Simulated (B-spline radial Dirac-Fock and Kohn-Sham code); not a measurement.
# The B-like isoelectronic sequence (5 electrons), Z = 89 to 110

The computed values come from an atomic code on a B-spline grid: Dirac-Fock (average of configuration) total-energy differences with a finite nucleus, the Breit interaction including its frequency dependence, and self-energy and vacuum-polarisation corrections. Binding energies in eV, tabulated ground configurations ([He] 2s2 2p1 throughout). The model has no electron correlation.

| ion | 1s | 2s | outermost level | NIST ionisation energy |
| --- | --- | --- | --- | --- |
| Ac⁸⁴⁺ | 118075.5 | 29445.9 | 26836.4 (2p) | 29160 ± 200 |
| Th⁸⁵⁺ | 121188.0 | 30261.5 | 27517.0 (2p) | 29970 ± 220 |
| Pa⁸⁶⁺ | 124368.5 | 31096.0 | 28208.6 (2p) | 30800 ± 240 |
| U⁸⁷⁺ | 127599.5 | 31946.3 | 28911.4 (2p) | 31640 ± 250 |
| Np⁸⁸⁺ | 130906.2 | 32817.3 | 29625.6 (2p) | 32500 ± 300 |
| Pu⁸⁹⁺ | 134263.1 | 33704.6 | 30351.4 (2p) | 33400 ± 300 |
| Am⁹⁰⁺ | 137693.4 | 34612.7 | 31088.9 (2p) | 34300 ± 300 |
| Cm⁹¹⁺ | 141198.1 | 35542.0 | 31838.6 (2p) | 35200 ± 300 |
| Bk⁹²⁺ | 144766.7 | 36490.9 | 32600.4 (2p) | 36200 ± 400 |
| Cf⁹³⁺ | 148404.2 | 37460.5 | 33374.7 (2p) | 37100 ± 400 |
| Es⁹⁴⁺ | 152116.6 | 38452.4 | 34161.7 (2p) | 38100 ± 400 |
| Fm⁹⁵⁺ | 155901.3 | 39466.2 | 34961.8 (2p) | 39100 ± 400 |
| Md⁹⁶⁺ | ? | ? | ? | ? |
| No⁹⁷⁺ | 163710.0 | 41565.4 | 36602.2 (2p) | 41200 ± 400 |
| Lr⁹⁸⁺ | 167730.5 | 42650.9 | 37443.1 (2p) | 42300 ± 500 |
| Rf⁹⁹⁺ | 171840.3 | 43763.0 | 38298.3 (2p) | 43400 ± 500 |
| Db¹⁰⁰⁺ | 176036.8 | 44901.7 | 39168.1 (2p) | 44500 ± 500 |
| Sg¹⁰¹⁺ | 180322.9 | 46068.0 | 40053.0 (2p) | 45700 ± 500 |
| Bh¹⁰²⁺ | 184701.3 | 47262.9 | 40953.3 (2p) | 46900 ± 500 |
| Hs¹⁰³⁺ | 189178.4 | 48488.1 | 41869.5 (2p) | 48100 ± 500 |
| Mt¹⁰⁴⁺ | 193741.1 | 49741.2 | 42802.1 (2p) | 49400 ± 600 |
| Ds¹⁰⁵⁺ | 198408.4 | 51026.8 | 43751.5 (2p) | 50700 ± 600 |

Question: Fill in the row of Md⁹⁶⁺.

Answer: 1s 159765.9, 2s 40503.8, outermost 35775.2 (2p), NIST 40100 ± 400 eV.

NIST's values are for the lowest levels; a dash marks a value that is missing or belongs to another shell. Their kind here: theoretical. Where a p, d or f shell is open in either ion the computed value averages over both j values and all terms, while the table refers to the lowest levels; that difference holds spin-orbit splitting (largest in heavy or highly charged ions), term energies where several electrons share open shells, and correlation, and it can reach 10 % or more.
